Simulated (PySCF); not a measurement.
## Mayer bond orders and bond lengths

Species: B(SeMe2)H3, C2H9BSe.
Structure used (PBE0-D3(BJ)/def2-SVP), in Å, numbered top down from 1:
```
atom  x, y, z in Å
B1     0.5626    0.7937   -1.5483
Se2    0.4626    0.6543    0.5141
C3     0.9387   -1.1998    0.7851
C4    -1.4415    0.4703    0.7894
H5     0.3699   -1.8168    0.0771
H6     0.7418   -1.4926    1.8246
H7     2.0112   -1.2865    0.5679
H8    -1.8316   -0.2722    0.0807
H9    -1.6474    0.1813    1.8282
H10   -1.8900    1.4496    0.5777
H11    1.7637    0.7239   -1.7576
H12    0.0856    1.8967   -1.7650
H13   -0.0951   -0.1541   -1.9517
```

Bond orders from the PBE0/pcSseg-1 density (PySCF). Isolated species at its PBE0-D3(BJ)/def2-SVP geometry, gas phase. The calculation is non-relativistic, for selenium too.

Q: Set the Mayer orders of the bonds between heavy atoms beside their lengths.

A: 
```json
{"bond": "B1–Se2", "length (Å)": "2.070", "Mayer order": "0.658"}
{"bond": "Se2–C3", "length (Å)": "1.933", "Mayer order": "1.000"}
{"bond": "Se2–C4", "length (Å)": "1.933", "Mayer order": "1.000"}
```

Q: And the bonds to hydrogen?

A: B–H: 0.95 to 0.96 (3 bonds); C–H: 0.94 to 0.95 (6 bonds).

Q: Sum the orders of all bonds at each heavy atom with more than one neighbour.

A: B1 3.519, Se2 2.658, C3 3.833, C4 3.834. Orders between atoms that aren't bonded are not in these sums.

Mayer orders depend on the basis set.

Cost: the PBE0/pcSseg-1 NMR shielding run behind this (13 atoms in its input) took 37 s on one thread of AMD EPYC, with a peak memory of 0.8 GiB. The host was shared with other jobs.
